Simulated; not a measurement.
`[OH][SnH]([Br])[Br]` + `C#CC` → `[Br][SnH2][Br]` + `CC#CO`  (formal exchange of groups at the Sn–O bond)

Isolated molecules relaxed with PBE0-D4/def2-TZVP; ΔE leaves out vibrations. CCSD(T)/CBS adds triple-zeta CCSD(T) − MP2 to the extrapolated MP2 energy (def2 sets, frozen cores). This one scheme is used for every species. DFT in def2-TZVPP. B3LYP here is the variant with VWN-RPA as its local correlation; programs differ in this. def2 core potentials past Kr. For Br, Sn outer-core shells are correlated without core-valence functions, which leaves a few kJ/mol of doubt a bond. Scalar relativity is left out up to krypton. One conformer a species, not always the lowest.

CCSD(T)/CBS gives +139.4 kJ/mol.

Task: Another level gave +114.1 kJ/mol. Which?
A. B3LYP-D4/def2-TZVPP
B. SCS-MP2/def2-TZVPP
C. CCSD/def2-TZVPP
D. revPBE/def2-TZVPP

Result: D. revPBE 114.1, B3LYP-D4 123.0, SCS-MP2/def2-TZVPP 136.5, CCSD/def2-TZVPP 128.4 kJ/mol.

Largest T1 diagnostic among the species: 0.012.

Leaving LDA and LC-ωPBE aside and taking each functional with its dispersion term where it has one, the values, not all of them listed here, spread over 18.0 kJ/mol, from HSE06-D4 to B2PLYP. LDA lies −16.1 kJ/mol from PBE without D4. At CCSD(T), def2-SVP lies −34.6 kJ/mol from the extrapolated value and def2-TZVPP −8.6 kJ/mol.

CCSD(T)/CBS has its own doubt, a few kJ/mol and more with outer-core shells, so smaller differences from it don't rank the levels.

Wall times of runs on species here (5 to 8 atoms): LC-wPBE/def2-TZVPP single point (4 runs), 0.75 to 2.4 s each; CCSD(T)/def2-SVP single point (4 runs), 0.45 to 9.5 s each; PBE0-D4/def2-TZVP relaxation (4 runs), 4.9 to 30 s each; PBE0-D4/def2-TZVP vibrational analysis (4 runs), 21 s to 1.8 min each. They ran on 2 to 4 threads of various Arm Neoverse and Intel Xeon processors. The hosts were shared, so the times are rough. The program was a development build.
